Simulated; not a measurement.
All-electron atom: Fr III in [Xe] 4f14 5d9 6s2 6p5 6d1 (not the ground configuration).

Method: scalar-relativistic Kohn-Sham, PBE, spin-polarised, spherical densities, point nucleus; open shells are filled with parallel spins first (spin-orbit coupling, left out, can overturn this in heavy ions); computed with a radial shooting solver on a logarithmic mesh with Libxc functionals.

Energy parts (hartree):
| part | energy |
|---|---|
| total | -24255.2597 |
| kinetic | 27950.7827 |
| electron-nucleus | -60873.3439 |
| Hartree | 9094.1517 |
| exchange-correlation | -426.8501 |

Orbitals (lengths in bohr, moments of r in powers of bohr; <r^-3> diverges for s and p1/2; r(max) is where P^2 peaks):
| orbital | occ. | eigenvalue (hartree) | <1/r> | r(max) | <r^-3> | <r^4> |
|---|---|---|---|---|---|---|
| 1s up | 1 | -3728.130 | 111.6 | 0.008941 | - | 2.616e-07 |
| 1s down | 1 | -3728.128 | 111.6 | 0.008941 | - | 2.616e-07 |
| 2s up | 1 | -682.8311 | 26.25 | 0.05249 | - | 0.00003681 |
| 2s down | 1 | -682.8242 | 26.25 | 0.05249 | - | 0.00003681 |
| 2p up | 3 | -577.0696 | 22.50 | 0.04426 | 37620 | 0.00003194 |
| 2p down | 3 | -577.0633 | 22.50 | 0.04426 | 37620 | 0.00003194 |
| 3s up | 1 | -169.1818 | 9.710 | 0.1482 | - | 0.001307 |
| 3s down | 1 | -169.1784 | 9.710 | 0.1482 | - | 0.001307 |
| 3p up | 3 | -139.3895 | 8.639 | 0.1497 | 8928 | 0.001506 |
| 3p down | 3 | -139.3858 | 8.639 | 0.1497 | 8928 | 0.001506 |
| 3d up | 5 | -111.3851 | 8.065 | 0.1221 | 1039 | 0.001158 |
| 3d down | 5 | -111.3795 | 8.065 | 0.1221 | 1039 | 0.001158 |
| 4s up | 1 | -41.67938 | 4.212 | 0.3315 | - | 0.02739 |
| 4s down | 1 | -41.67225 | 4.211 | 0.3315 | - | 0.02739 |
| 4p up | 3 | -31.93154 | 3.748 | 0.3519 | 2273 | 0.03735 |
| 4p down | 3 | -31.92480 | 3.748 | 0.3519 | 2273 | 0.03733 |
| 4d up | 5 | -21.39558 | 3.381 | 0.3561 | 237.8 | 0.04831 |
| 4d down | 5 | -21.38774 | 3.381 | 0.3561 | 237.8 | 0.04826 |
| 4f up | 7 | -9.95857 | 3.020 | 0.3142 | 51.14 | 0.06392 |
| 4f down | 7 | -9.94959 | 3.021 | 0.3142 | 51.16 | 0.06371 |
| 5s up | 1 | -9.11279 | 1.847 | 0.7031 | - | 0.5504 |
| 5s down | 1 | -9.07902 | 1.849 | 0.7027 | - | 0.5493 |
| 5p up | 3 | -6.22022 | 1.597 | 0.7810 | 491.2 | 0.9163 |
| 5p down | 3 | -6.18254 | 1.598 | 0.7806 | 492.2 | 0.9148 |
| 5d up | 5 | -3.02359 | 1.293 | 0.9008 | 39.73 | 2.136 |
| 5d down | 4 | -2.98367 | 1.294 | 0.9005 | 39.79 | 2.128 |
| 5f up | 0 | -0.40107 | 0.6460 | 1.430 | 2.268 | 67.15 |
| 5f down | 0 | -0.35593 | 0.6443 | 1.422 | 2.266 | 71.56 |
| 6s up | 1 | -1.80037 | 0.7724 | 1.543 | - | 14.50 |
| 6s down | 1 | -1.75597 | 0.7751 | 1.540 | - | 14.38 |
| 6p up | 3 | -1.13039 | 0.6215 | 1.846 | 76.09 | 33.18 |
| 6p down | 2 | -1.08156 | 0.6228 | 1.840 | 76.78 | 33.45 |
| 6d up | 1 | -0.48992 | 0.4114 | 2.613 | 3.754 | 178.4 |
| 6d down | 0 | -0.44559 | 0.4047 | 2.644 | 3.599 | 189.7 |
| 7s up | 0 | -0.50213 | 0.3275 | 3.566 | - | 394.5 |
| 7s down | 0 | -0.46673 | 0.3248 | 3.597 | - | 397.5 |
| 7p up | 0 | -0.35218 | 0.2592 | 4.514 | 13.55 | 960.1 |

The highest occupied level is 6d up at -13.331 eV. The configuration is held as typed, so some empty levels lie below it. Summed over all electrons, <r^2> = 63.56 bohr^2, which gives a Langevin (diamagnetic) susceptibility term of -50.3 x 10^-6 cm^3/mol.

Run time: the run behind this took 0.51 s of wall time on one thread (processor not recorded).
